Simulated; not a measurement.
Reactions of CH7AlOSSi (`C[Si](O)([AlH2])S`).

Program: an electronic-structure code. Geometries: PBE0-D4/def2-TZVP. ΔE: electronic, gas phase. CCSD(T)/CBS adds triple-zeta CCSD(T) − MP2 to the extrapolated MP2 energy (def2 sets, frozen cores). This one scheme is used for every species. Functionals use def2-TZVPP. B3LYP here is the variant with VWN-RPA as its local correlation; programs differ in this. def2 core potentials past Kr. For Br, Sn outer-core shells are correlated without core-valence functions, which leaves a few kJ/mol of doubt a bond. Scalar relativity is left out up to krypton. One conformer a species, not always the lowest. Close contacts that the SMILES don't draw, and that count in the energies: S···Al 2.50 Å in `C[Si](O)([AlH2])S`; S···Al 2.49 Å in `O[SiH]([AlH2])S`; Cl···B 2.39 Å in `CBC(F)Cl`.

```json
{"reaction": "`C[Si](O)([AlH2])S` + `O[SiH2]O` → `O[SiH2][O][AlH2]` + `C[SiH](O)S`", "CCSD(T)/CBS(def2) (kJ/mol)": "-162"}
{"reaction": "`C[Si](O)([AlH2])S` + `[SiH3]O[SiH2]S` → `C[Si](O)([SiH3])S` + `[AlH2][O][SiH2]S`", "CCSD(T)/CBS(def2) (kJ/mol)": "-56"}
{"reaction": "`C[Si](O)([AlH2])S` + `CCNC` → `CC[N](C)[AlH2]` + `C[SiH](O)S`", "CCSD(T)/CBS(def2) (kJ/mol)": "?"}
{"reaction": "`C[Si](O)([AlH2])S` + `[AlH2][CH2]Cl` → `[AlH2][CH2][AlH2]` + `C[Si](O)(S)Cl`", "CCSD(T)/CBS(def2) (kJ/mol)": "?"}
{"reaction": "`C[Si](O)([AlH2])S` + `[SH][SnH3]` → `[AlH2][S][SnH3]` + `C[SiH](O)S`", "CCSD(T)/CBS(def2) (kJ/mol)": "-132"}
{"reaction": "`C[Si](O)([AlH2])S` + `[OH][SnH2][AlH2]` → `[CH3][SnH]([OH])[AlH2]` + `O[SiH]([AlH2])S`", "CCSD(T)/CBS(def2) (kJ/mol)": "?"}
{"reaction": "`C[Si](O)([AlH2])S` + `O[SiH](O)[SiH3]` → `O[SiH]([SiH3])[O][AlH2]` + `C[SiH](O)S`", "CCSD(T)/CBS(def2) (kJ/mol)": "-163"}
{"reaction": "`C[Si](O)([AlH2])S` + `N[SiH2]O[SiH3]` → `[AlH2][NH][SiH2]O[SiH3]` + `C[SiH](O)S`", "CCSD(T)/CBS(def2) (kJ/mol)": "-108"}
{"reaction": "`C[Si](O)([AlH2])S` + `CBC(F)Cl` → `CB[CH](F)[AlH2]` + `C[Si](O)(S)Cl`", "CCSD(T)/CBS(def2) (kJ/mol)": "-164"}
{"reaction": "`C[Si](O)([AlH2])S` + `O[SiH](Br)O[SiH3]` → `O[SiH](Br)[O][AlH2]` + `C[Si](O)([SiH3])S`", "CCSD(T)/CBS(def2) (kJ/mol)": "-58"}
```

Question: Fill in the missing values. (An estimate is asked.)

Answer: The calculation gave: `C[Si](O)([AlH2])S` + `CCNC` → `CC[N](C)[AlH2]` + `C[SiH](O)S`: -92.4 kJ/mol; `C[Si](O)([AlH2])S` + `[AlH2][CH2]Cl` → `[AlH2][CH2][AlH2]` + `C[Si](O)(S)Cl`: -213.9 kJ/mol; `C[Si](O)([AlH2])S` + `[OH][SnH2][AlH2]` → `[CH3][SnH]([OH])[AlH2]` + `O[SiH]([AlH2])S`: +17.5 kJ/mol.

Largest T1 diagnostic: 0.014, for `[OH][SnH2][AlH2]`.

Wall times of runs on species here (6 to 15 atoms): PBE0-D4/def2-TZVPP single point (25 runs), 0.9 to 5.5 s each on 2 to 4 threads; PBE0-D4/def2-TZVP relaxation (25 runs), 5.5 s to 4.5 min each on 2 to 4 threads, plus one NVIDIA H100 GPU for one of the runs; CCSD(T)/def2-TZVPP single point (25 runs), 4.2 s to 8.3 min each on 2 to 4 threads, plus one NVIDIA H100 GPU for one of the runs; PBE0-D4/def2-TZVP vibrational analysis (19 runs), 25 s to 3.7 min each on 2 to 4 threads, plus one NVIDIA H100 GPU for one of the runs. They ran on various AMD EPYC, Arm Neoverse and Intel Xeon processors (where recorded). Some hosts and some GPUs were shared with other jobs. The program was a development build.
